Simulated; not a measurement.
**Energy profile**

The step: C₂H₈BN ([CH3][B]([CH3])[NH2]) → CH₄BN ([CH3][B][NH]) + CH₄; bonds formed: C2–H4; bonds broken: B1–C2, N3–H4 (atoms numbered as in the saddle structure below).

```
12
angstrom
B -0.0034 -0.3684 -0.3627
C 0.9996 0.6934 0.7699
N 0.8881 -1.1142 -1.0350
H 1.3783 -0.1970 -0.0995
C -1.5280 -0.0682 -0.1876
H 2.0880 0.7628 0.9147
H 0.6619 1.6804 0.4585
H 0.5752 0.4025 1.7292
H 0.6865 -1.8035 -1.7434
H -1.7704 0.9704 -0.4313
H -1.8666 -0.2445 0.8375
H -2.1093 -0.7137 -0.8504
```

Electronic energies by CCSD(T) at an estimated basis limit (MP2 extrapolated from triple and quadruple zeta, plus CCSD(T) − MP2 in triple zeta), on PBE0-D4/def2-TZVP structures; C2H8BN, singlet; no counterpoise correction. Computed with an electronic-structure code (basis: def2-TZVPP and def2-QZVPP); correlated methods freeze the cores. Extrapolation: Hartree–Fock as exp(−7.88 √X), correlation as X^−2.97.

Problem. Give the profile in kcal/mol, counted from the start structure. (An estimate is asked for; the value comes from the calculation.)

Solution. The calculation gives:
```json
{"point": "start structure", "kcal/mol": "0.00"}
{"point": "saddle", "kcal/mol": "80.54"}
{"point": "end structure", "kcal/mol": "29.35"}
{"point": "separated: CH4BN (linked as [CH3][B][NH]; B1, N3, C5, H9, H10, H11, H12; singlet) + CH4 (C2, H4, H6, H7, H8; singlet)", "kcal/mol": "30.33"}
```

The T1 diagnostic stays at or below 0.014.

For scale, one of the runs: CCSD(T)/def2-TZVPP, 236 basis functions, launched by `dft run in.yaml --threads 4 --pin off --events-out ev --progress --plain --max-ram 9574MiB`. Hardware: 4 CPU threads of an Arm Neoverse V1, shared host. Wall time 79 s; peak host memory 4.5 GiB.
